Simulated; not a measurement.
Reactions of C$_{2}$H$_{8}$Si$_{2}$, SMILES `C=C[SiH2][SiH3]`.

Isolated molecules relaxed with PBE0-D4/def2-TZVP; ΔE leaves out vibrations. CCSD(T)/CBS is the MP2 limit (def2-TZVPP, def2-QZVPP) plus CCSD(T) − MP2 in def2-TZVPP, frozen cores. This one scheme is used for every species. Double bonds are as drawn, so ΔE can hold a change between cis and trans. Functionals use def2-TZVPP. B3LYP here is the variant with VWN-RPA as its local correlation; programs differ in this. Elements past krypton have def2 core potentials. For Br, Ge, Sn outer-core shells are correlated without core-valence functions, which leaves a few kJ/mol of doubt a bond. Scalar relativity is left out up to krypton. Each species was taken in one conformer, which may not be the lowest.

```json
{"reaction": "`C=C[SiH2][SiH3]` + `NCF` → `FCN[SiH2][SiH3]` + `C=C`", "CCSD(T)/CBS(def2) (kJ/mol)": "-37"}
{"reaction": "`C=C[SiH2][SiH3]` + `N#C[SiH2]Cl` → `N#C[SiH3]` + `C=C[SiH2][SiH2]Cl`", "CCSD(T)/CBS(def2) (kJ/mol)": "-5"}
{"reaction": "`C=C[SiH2][SiH3]` + `[SiH3]C1NCS1` → `C=C[SiH]([SiH3])[SiH3]` + `C1NCS1`", "CCSD(T)/CBS(def2) (kJ/mol)": "-18"}
{"reaction": "`C=C[SiH2][SiH3]` + `[SnH4]` → `[SiH3][SiH2][SnH3]` + `C=C`", "CCSD(T)/CBS(def2) (kJ/mol)": "-41"}
{"reaction": "`C=C[SiH2][SiH3]` + `C=CCO` → `C=CCO[SiH3]` + `C=C[SiH3]`", "CCSD(T)/CBS(def2) (kJ/mol)": "?"}
{"reaction": "`C=C[SiH2][SiH3]` + `F[SiH2]O[SiH2]Cl` → `C=C[SiH2]O[SiH2]F` + `[SiH3][SiH2]Cl`", "CCSD(T)/CBS(def2) (kJ/mol)": "10"}
{"reaction": "`C=C[SiH2][SiH3]` + `CBCN` → `C=C[SiH2]CN` + `CB[SiH3]`", "CCSD(T)/CBS(def2) (kJ/mol)": "?"}
{"reaction": "`C=C[SiH2][SiH3]` + `[SiH3]O/C=C\\Br` → `C=C[SiH2]O[SiH3]` + `[SiH3]/C=C/Br`", "CCSD(T)/CBS(def2) (kJ/mol)": "-188"}
{"reaction": "`C=C[SiH2][SiH3]` + `F[Si](F)(Cl)[GeH3]` → `C=C[SiH2][SiH2]Cl` + `F[SiH](F)[GeH3]`", "CCSD(T)/CBS(def2) (kJ/mol)": "?"}
{"reaction": "`C=C[SiH2][SiH3]` + `Cl[SiH](Cl)Cl` → `C=C[Si](Cl)(Cl)Cl` + `[SiH3][SiH3]`", "CCSD(T)/CBS(def2) (kJ/mol)": "-16"}
```

Question: Fill in the missing values. (Best estimate.)

Answer: The calculation gave: `C=C[SiH2][SiH3]` + `C=CCO` → `C=CCO[SiH3]` + `C=C[SiH3]`: -81.1 kJ/mol; `C=C[SiH2][SiH3]` + `CBCN` → `C=C[SiH2]CN` + `CB[SiH3]`: +40.8 kJ/mol; `C=C[SiH2][SiH3]` + `F[Si](F)(Cl)[GeH3]` → `C=C[SiH2][SiH2]Cl` + `F[SiH](F)[GeH3]`: +17.9 kJ/mol.

Largest T1 diagnostic: 0.014, for `[SiH3][SiH2][SnH3]`.

Wall-clock times of runs on species here (5 to 15 atoms): PBE0-D4/def2-TZVPP single point (29 runs), 0.5 to 5.5 s each on 2 to 4 threads, plus one NVIDIA H100 GPU for 2 of the runs; PBE0-D4/def2-TZVP relaxation (29 runs), 2.6 s to 2.4 min each on 2 to 4 threads, plus one NVIDIA H100 GPU for 2 of the runs; MP2/def2-QZVPP single point (24 runs), 3.2 to 72 s each on 2 to 4 threads, plus one NVIDIA H100 GPU for one of the runs; PBE0-D4/def2-TZVP vibrational analysis (25 runs), 12 s to 6.5 min each on 2 to 4 threads, plus one NVIDIA H100 GPU for one of the runs. They ran on various AMD EPYC, Arm Neoverse and Intel Xeon processors (where recorded). Some hosts and some GPUs were shared, and the program was a development build.
